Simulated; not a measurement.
Values are calculated unless marked as measured or tabulated.
Task: Lr LIII, configuration [Kr] 4d10 4f5. Code: a radial shooting solver on a logarithmic mesh with Libxc functionals. Model: Dirac Kohn-Sham, relativistic LDA (MacDonald-Vosko exchange, VWN5 correlation), spin-unpolarised, spherical densities, finite nucleus; open shells fill j = l - 1/2 first; Fermi nuclear charge, rms radius 5.95 fm (estimated from 0.836 A^(1/3) + 0.57 fm).

Spin-orbit splittings of the eigenvalues, e(l+1/2) - e(l-1/2), with zeta = 2 splitting/(2l+1) and mean radii in bohr:

| shell | occ. | splitting (eV) | zeta (eV) | <r> j=l-1/2 | <r> j=l+1/2 |
|---|---|---|---|---|---|
| 2p | 6 | 6712 | 4474 | 0.03756 | 0.04933 |
| 3p | 6 | ? | ? | 0.1149 | 0.1354 |
| 3d | 10 | 305.7 | 122.3 | 0.1158 | 0.1217 |
| 4p | 6 | 498.5 | 332.4 | 0.2513 | 0.2845 |
| 4d | 10 | 92.99 | 37.20 | 0.2729 | 0.2817 |
| 4f | 5 | 28.96 | 8.275 | 0.2551 | 0.2591 |
| 5p | 0 | 200.6 | 133.7 | 0.4561 | 0.5002 |

Estimate the 3p splitting.

Result: 1613 eV (zeta = 1075 eV).

Cost: the run behind this needed 0.11 s of wall time on one thread (processor not recorded).
